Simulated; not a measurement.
Results of a calculation; reference values are marked as such.
Polarisability of neutral einsteinium, [Rn] 5f11 7s2, at imaginary frequency. Code: a radial shooting solver on a logarithmic mesh with Libxc functionals. Model: scalar-relativistic Kohn-Sham, LB94 model potential, spin-polarised, spherical densities, finite nucleus; open shells are filled with parallel spins first (spin-orbit coupling, left out, can overturn this in heavy ions); Fermi nuclear charge, rms radius 5.85 fm (estimated from 0.836 A^(1/3) + 0.57 fm). Response by self-consistent Sternheimer equations with the Hartree and adiabatic LDA kernel, the relativistic mass of each level held fixed and spin-orbit coupling left out.

w (hartree),alpha1(iw) (bohr^3)
0.00266,83.31
0.0143,82.78
0.0360,79.96
0.0697,72.15
0.118,58.37
0.186,42.01
0.280,27.93
0.413,18.06
0.605,11.77
0.892,7.742
1.35,4.957
2.12,2.918
3.59,1.469
6.94,0.5572
17.5,0.1230

Static values: alpha1 = 83.33 bohr^3 (12.35 angstrom^3; uncoupled 147.8). C6 = 1052, triple-dipole C9 = 60860 atomic units. One-pole (London) frequency 4 C6 / (3 alpha1^2) = 0.202 hartree, against 0.270 for minus the highest occupied eigenvalue. Recommended static value: 118 bohr^3 (Schwerdtfeger and Nagle, 2023 table).

Timing: the calculation behind this took 2.3 s of wall time on one thread (processor not recorded).
